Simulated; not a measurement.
Species: sum formula H10O4F (charge +1, singlet). It need not be the lowest isomer of its formula. 
Structure (B3LYP-D3(BJ)/def2-TZVP minimum search):
SMILES: F.O.O.O.[OH3+]
```xyz
15

F     -0.6568     1.4405     0.0188
H     -1.4301     1.8102    -0.4845
O      0.4631    -0.7945    -0.1315
H      0.2019    -1.4181     0.6262
H      1.4689    -0.6836    -0.2298
O      2.9920    -0.5966    -0.4050
H      3.4481    -0.9437    -1.1808
H      3.5658     0.0632     0.0014
O     -2.5683     2.3202    -1.2230
H     -2.4186     2.9782    -1.9131
H     -3.3521     2.5911    -0.7290
O     -0.2382    -2.4096     1.7140
H     -0.6241    -3.2748     1.5351
H     -0.1135    -2.3307     2.6664
H     -0.0235     0.0882    -0.0974
```
Charge +1, spin multiplicity 1.

Parts of the frozen-core correlation energy in cc-pwCVTZ (hartree). Frozen orbitals: 5; correlated occupied orbitals by spin: 20 and 20; virtual: 330 and 330. No spin-orbit coupling. Non-relativistic.

```csv
term,value
reference (HF),-404.69626
MP2 opposite-spin,___
MP2 same-spin,-0.33902
CCSD correlation,___
(T),___
T1 diagnostic,0.008
largest doubles amplitude,0.023
```

Problem. What belongs in the gaps?

Solution. 
- MP2 opposite-spin, value: -1.02555
- CCSD correlation, value: -1.38323
- (T), value: -0.04192
